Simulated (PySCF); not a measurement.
Isomers of C6H15P, one GFN2-xTB conformer each. Single-point energies are computed at PBE0/pcSseg-1 (PySCF, gas phase, no added dispersion term), electronic only.

**Question.** Rank them by PBE0/pcSseg-1 energy, lowest first (kJ/mol).
A. `C=C[PH](C)(C)CC`
B. `C=CP(C)(C)(C)C`
C. `[CH3:1][PH:2][CH2:3][C:4]([CH3:5])([CH3:6])[CH3:7]` with C1–P2–C3–C4 -177°
D. `[CH3:1][CH2:2][PH:3][C:4]([CH3:5])([CH3:6])[CH3:7]` with C1–C2–P3–C4 -172°
E. `[CH3:1][CH2:2][PH:3][CH2:4][CH:5]([CH3:6])[CH3:7]` with C1–C2–P3–C4 166°, C2–P3–C4–C5 175°, P3–C4–C5–C6 59°
F. `CP(C)C(C)(C)C`
G. `[CH3:1][CH2:2][CH2:3][CH2:4][PH:5][CH2:6][CH3:7]` with C1–C2–C3–C4 180°, C2–C3–C4–P5 -176°, C3–C4–P5–C6 -79°, C4–P5–C6–C7 -164°

**Answer.** F (0.0), C (10.8), D (18.9), G (19.0), E (21.3), A (262.8), B (271.0).

As drawn, the highest has a C=C bond outside aromatic rings, which the lowest lacks. Neighbours about 10 kJ/mol apart or less (CPCC(C)(C)C and CCPC(C)(C)C; CCPC(C)(C)C and CCCCPCC; CCCCPCC and CCPCC(C)C; C=C[PH](C)(C)CC and C=CP(C)(C)(C)C) can change places with a better method, another conformer or zero-point energy. GFN2-xTB itself gives, in the same order: 15.8, 0.0, 20.2, 24.2, 15.7, 225.9, 266.1. GFN2-xTB puts CPCC(C)(C)C lowest instead; measured from each level's own lowest isomer, the values differ by up to 36.9 kJ/mol (C=C[PH](C)(C)CC: 225.9 against 262.8).

**Question.** Which frontier levels, dipoles and rotational constants go with these structures?

**Answer.** 
| SMILES | HOMO (eV, PBE0/pcSseg-1) | LUMO (eV) | dipole (D) | A, B, C (MHz) |
| --- | --- | --- | --- | --- |
| CP(C)C(C)(C)C | -6.32 | 1.28 | 1.25 | 2645, 1741, 1497 |
| CPCC(C)(C)C | -6.70 | 0.85 | 1.22 | 3725, 1151, 1110 |
| CCPC(C)(C)C | -6.66 | 0.83 | 1.32 | 3592, 1214, 1158 |
| CCCCPCC | -6.74 | 0.98 | 1.36 | 5026, 747.9, 694.0 |
| CCPCC(C)C | -6.69 | 0.82 | 1.29 | 4858, 936.4, 903.6 |
| C=C[PH](C)(C)CC | -5.79 | -0.46 | 0.12 | 2499, 1513, 1325 |
| C=CP(C)(C)(C)C | -5.64 | 0.03 | 0.30 | 2312, 1841, 1615 |

Time and hardware: 7 timed runs behind this (PBE0/pcSseg-1 NMR shielding; inputs of 22 atoms) needed 34 s to 1.9 min of wall time each (median 98 s), on one thread of Arm Neoverse N1 or Arm Neoverse V2 (where recorded). Some hosts were shared with other jobs.
